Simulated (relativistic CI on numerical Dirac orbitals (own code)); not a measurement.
Radial parameters of Pa²⁴⁺

These numbers are calculated, not measured: Dirac-Coulomb-Breit CI, KLI orbitals optimised for each configuration, model QED, unscaled Slater integrals (own radial code, finite nucleus).

Slater integrals F^k, G^k are unscaled and averaged over j, outside the closed core [Kr] 4d10; ζ comes from projecting the Hamiltonian with its Breit term on Σ l·s of the shell.

- 4f14 5s2 5p5: ζ(5p) = 327550 cm⁻¹; <r>(5p) = 0.7005, <r^2>(5p) = 0.5485 (bohr units).
- 4f14 5s2 5p4 5d: F^2(5p,5p) = 150800, ζ(5p) = 328450, F^2(5p,5d) = 141050, G^1(5p,5d) = 175300, G^3(5p,5d) = 112080, ζ(5d) = 34548 cm⁻¹; <r>(5p) = 0.7, <r^2>(5p) = 0.5477, <r>(5d) = 0.7688, <r^2>(5d) = 0.6633 (bohr units).
- 4f14 5s 5p5 5d: G^1(5s,5p) = 193910, ζ(5p) = 327360, G^2(5s,5d) = 129680, F^2(5p,5d) = 141090, G^1(5p,5d) = 175360, G^3(5p,5d) = 112120, ζ(5d) = 34525 cm⁻¹; <r>(5s) = 0.6446, <r^2>(5s) = 0.463, <r>(5p) = 0.6997, <r^2>(5p) = 0.5473, <r>(5d) = 0.7685, <r^2>(5d) = 0.6628 (bohr units).

Averages of the first 10 configurations, taken without configuration mixing, which lowers the lowest level and can move excited configurations by several eV; other configurations of the list can lie among them:

| Configuration | Parity | States | Average energy above the lowest level (eV) |
| --- | --- | --- | --- |
| 4f14 5s2 5p5 | odd | 6 | 21.2 |
| 4f14 5s 5p6 | even | 2 | 134.0 |
| 4f14 5s2 5p4 5d | even | 150 | 148.1 |
| 4f14 5s 5p5 5d | odd | 120 | 258.1 |
| 4f14 5s2 5p4 5f | odd | 210 | 277.0 |
| 4f13 5s2 5p6 | odd | 14 | 227.5 |
| 4f14 5s 5p5 5f | even | 168 | 387.6 |
| 4f14 5s2 5p4 5g | even | 270 | 384.8 |
| 4f14 5p6 5d | even | 10 | 375.0 |
| 4f14 5s2 5p4 6s | even | 30 | 279.2 |

Time and hardware: the calculation behind this took 1.7 s on one thread of Intel Xeon 6975P-C (Granite Rapids). The host was shared with other jobs.
